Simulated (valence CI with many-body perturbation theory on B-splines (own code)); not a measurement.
# Sensitivity of CI+MBPT for Pb⁷⁶⁺

Computed by configuration interaction combined with many-body perturbation theory (CI+MBPT): four valence electrons over a frozen Dirac-Fock core [He], radial functions for each j: 6 s, 6 p, 5 d, 3 f, 1 g, with the one-electron correlation potential Σ1 (screened to all orders), the two-electron term Σ2, the three-electron term Σ3, Breit, model QED; selected single and double excitations, second order for the rest, scaled by the run's own slope (own B-spline code, finite nucleus).

No measured spectrum was set against this ion. As an estimate, large intervals hold to a few tenths of a per cent, small ones and those within an open d or f shell to about a per cent.

The reference run has the lowest level (2s^2 2p1/2^2) J=0 and an ionisation energy of 23463.8 eV. Its largest variational space holds 7433 state functions.

Levels are named by their leading jj configuration (3d3/2^4 stands for four electrons in 3d with j = 3/2), which in mixed levels can hold well under half, so a name can repeat and another be missing. Letters in brackets count levels of one name in rising energy.

| Level | Reference (× 10³ cm⁻¹) | Shift (cm⁻¹) |
| --- | --- | --- |
| (2s^2 2p1/2 2p3/2) J=1 | 18432 | +243090 |
| (2s^2 2p1/2 2p3/2) J=2 | 18578 | +334582 |
| (2s 2p1/2^2 2p3/2) J=2 | 21335 | +301982 |
| (2s 2p1/2^2 2p3/2) J=1 | 22151 | +264960 |
| (2s^2 2p3/2^2) J=2 | 37273 | +513828 |
| (2s^2 2p3/2^2) J=0 | 37864 | +413166 |
| (2s 2p1/2 2p3/2^2) J=2 [a] | 39510 | +513787 |
| (2s 2p1/2 2p3/2^2) J=3 | 39883 | +657358 |
| (2s 2p1/2 2p3/2^2) J=0 | 40502 | +436049 |
| (2s 2p1/2 2p3/2^2) J=1 [a] | 40712 | +499268 |
| (2s 2p1/2 2p3/2^2) J=2 [b] | 40774 | +586357 |
| (2s 2p1/2 2p3/2^2) J=1 [b] | 40819 | +492739 |

The ionisation energy moves by +59.4 eV.

(1) Which of these changes was made?
A. Breit term on → off; QED terms on → off
B. scale of Σ2 1 → -1
C. cutoff of virtual states (hartree) 13448 → 42720; screening of Σ1 on → off

Answers

(1) A. Breit term on → off; QED terms on → off.

Cost: 3 timed runs behind this needed 9.5 to 10 s of wall time each, on one thread of Arm Neoverse N1. The hosts were shared with other jobs.
